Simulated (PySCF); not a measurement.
```xyz
3
charge 0 multiplicity 1, angstrom
Th    0.0000    0.0000   -0.1245
O     1.6295    0.0000    0.8633
O    -1.6295    0.0000    0.8633
```

Level of theory: BP86 in PySCF with Th Stuttgart RSC 1997 with ECP60, O def2-TZVP; scalar-relativistic core potentials, no spin–orbit coupling; density-fitted integrals.

This geometry of ThO2 is a stationary point at this level.

Task: What is the point group?

Result: C2v.

Task: Is it a minimum?

Result: Yes: all harmonic wavenumbers are real.

Task: Which band is strongest in the infrared?

Result: 754 cm⁻¹ (b2), 311 km/mol.

Task: Give the ideal-gas entropy at 298.15 K and 1 bar by parts.

Result: translation 178.4, rotation 94.6, vibration 13.1, spin 0.0; total 286.1 J/(mol K).

Other isomers or separated fragments may lie lower. With an element this heavy the missing spin–orbit coupling can shift these numbers.

Timing: the PySCF run behind this (3 atoms in its input) took 42 s of wall time on 4 threads (processor not recorded).
